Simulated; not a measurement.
Input file:

```yaml
crystal:
  periodic: [false, false, false]
  atoms:
    - { symbol: C, position_ang: [0.05066, 0.28303, -0.13389] }
    - { symbol: O, position_ang: [-0.89764, -0.2753, 0.67108] }
    - { symbol: Se, position_ang: [0.39168, -1.53208, 0.29999] }
    - { symbol: H, position_ang: [-0.24503, 0.49647, -1.15967] }
    - { symbol: H, position_ang: [0.70033, 1.02787, 0.32249] }
basis:
  gaussian: { orbitals: def2-mTZVP }
hamiltonian:
  xc: pbe
  dispersion: d4
relax:
  f_tol: 0.02
  max_steps: 50
output:
  orbitals: {}
```

Run as:

```bash
$ dft run input.yaml --threads 1 --pin off --max-ram 2048MiB --backend cpu --events-out ev --progress --plain --runs-dir out
```

Hardware: 1 thread of Intel(R) Xeon(R) Processor @ 2.50GHz (Skylake/Cascade Lake) (shared host).

Question: Roughly how long does this run take, and how much memory?

Answer: 21 s, with a peak of 0.15 GiB, for 4 ionic steps.
